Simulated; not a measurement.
Reactions of C₂H₅BBrCl (`CB(Cl)CBr`).

Isolated molecules relaxed with PBE0-D4/def2-TZVP; ΔE leaves out vibrations. CBS: MP2 limit from def2 TZ/QZ plus the TZ coupled-cluster correction, frozen cores. This one scheme is used for every species. For Br, Ge outer-core shells are correlated without core-valence functions, which leaves a few kJ/mol of doubt a bond. Scalar relativity is left out up to krypton. One conformer a species, not always the lowest.

Question: Order these by ΔE at CCSD(T)/CBS, lowest first. (Estimate.)
A. `CB(Cl)CBr` + silanol → `CB(Cl)[SiH2]O` + `CBr`
B. `CB(Cl)CBr` + `O=C=N[SiH2]O` → `CB(Cl)N=C=O` + `O[SiH2]CBr`
C. `CB(Cl)CBr` + `B[CH2][GeH3]` → `BB(C)Cl` + `[GeH3][CH2]CBr`
D. `CB(Cl)CBr` + `N=C=O` → `CB(Cl)N=C=O` + `CBr`

Answer: D (-93.7 kJ/mol), B (+9.4 kJ/mol), A (+35.6 kJ/mol), C (+86.3 kJ/mol).

Largest T1 diagnostic: 0.018, for `N=C=O`.

Wall-clock times of runs on species here: PBE0-D4/def2-TZVP vibrational analysis (9 runs), 16 s to 3.4 min each. They ran on 2 to 4 threads of various Arm Neoverse and Intel Xeon processors (where recorded). Some shared hosts; development build.
